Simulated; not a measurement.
Results of a calculation; reference values are marked as such.
Ta I, configuration [Xe] 4f13 5d4 6s2 (not the ground configuration). Code: a radial shooting solver on a logarithmic mesh with Libxc functionals. Model: scalar-relativistic Kohn-Sham, SCAN, spin-polarised, spherical densities, finite nucleus; open shells are filled with parallel spins first (spin-orbit coupling, left out, can overturn this in heavy ions); meta-GGA in the generalised Kohn-Sham scheme; Fermi nuclear charge, rms radius 5.3507 fm.

X-ray form factor f0, the Fourier transform of the density (f0(0) = 73):

sin(theta)/lambda (1/angstrom)  f0 (electrons)
0.05                                    71.776
0.1                                     68.760
0.15                                    65.081
0.2                                     61.373
0.25                                    57.807
0.3                                     54.405
0.4                                     48.150
0.5                                     42.720
0.6                                     38.079
0.8                                     30.637
1                                       25.058
1.25                                    20.233
1.5                                     17.205
2                                       13.622

Cost: the run behind this took 1.9 s of wall time on one thread (processor not recorded).
